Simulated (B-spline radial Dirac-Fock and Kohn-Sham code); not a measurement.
# Form factor and incoherent scattering function of Fm⁹³⁺

System: the Fm⁹³⁺ ion in the configuration 1s2 2s2 2p3.

The run's input, task.json:

```json
{"items": [{
  "Z": 100,
  "q": 93,
  "cfg": [[1, 0, 2], [2, 0, 2], [2, 1, 3]],
  "A": 257,
  "rrms": 5.8852,
  "do": ["scatter"],
  "s": [0.0, 0.05, 0.1, 0.15, 0.2, 0.25, 0.3, 0.35, 0.4, 0.45, 0.5, 0.6, 0.7, 0.8, 0.9, 1.0, 1.1, 1.2, 1.4, 1.6, 1.8, 2.0, 2.5, 3.0, 3.5, 4.0, 5.0, 6.0],
  "pz": [0, 0.1, 0.2, 0.3, 0.4, 0.5, 0.6, 0.8, 1.0, 1.2, 1.4, 1.6, 1.8, 2.0, 2.5, 3.0, 4.0, 5.0, 7.0, 10.0, 15.0, 20.0, 30.0, 40.0, 60.0, 100.0],
  "hv_scatter": [5000, 10000, 17479.3, 20000, 30000, 50000, 100000, 200000]
}]}
```

Run with: `python xray_run.py task.json out`

Method: relativistic Hartree-Fock (Dirac-Fock) wave functions, averaged over the configuration. Computed with a B-spline atomic structure program. f₀ is the Fourier transform of the spherical electron density, S the Waller-Hartree incoherent function, and s = sin θ/λ. The electron scattering factor follows from the Mott-Bethe formula f_e = 0.023934 Å⁻¹·(Z − f₀)/s².

```tsv
s (Å⁻¹)	f₀	S	f_e (Å)
0	7.000	0.000	–
0.05	7.000	0.000	890.347
0.1	6.999	0.001	222.589
0.15	6.998	0.003	98.930
0.2	6.996	0.006	55.649
0.25	6.994	0.009	35.616
0.3	6.991	0.013	24.734
0.35	6.988	0.017	18.173
0.4	6.984	0.022	13.914
0.45	6.979	0.028	10.994
0.5	6.975	0.035	8.906
0.6	6.963	0.050	6.185
0.7	6.950	0.068	4.545
0.8	6.935	0.089	3.480
0.9	6.918	0.112	2.750
1	6.899	0.138	2.228
1.1	6.878	0.166	1.842
1.2	6.856	0.197	1.548
1.4	6.805	0.266	1.138
1.6	6.747	0.345	0.872
1.8	6.682	0.432	0.689
2	6.610	0.527	0.559
2.5	6.406	0.795	0.358
3	6.169	1.099	0.250
3.5	5.906	1.427	0.184
4	5.625	1.769	0.141
5	5.034	2.454	0.091
6	4.442	3.093	0.064
```

f₀ starts at the number of electrons, 7. The sum of ⟨r²⟩ over the electrons is 0.01382 bohr². For an ion f_e diverges as s goes to zero, because of the net charge.
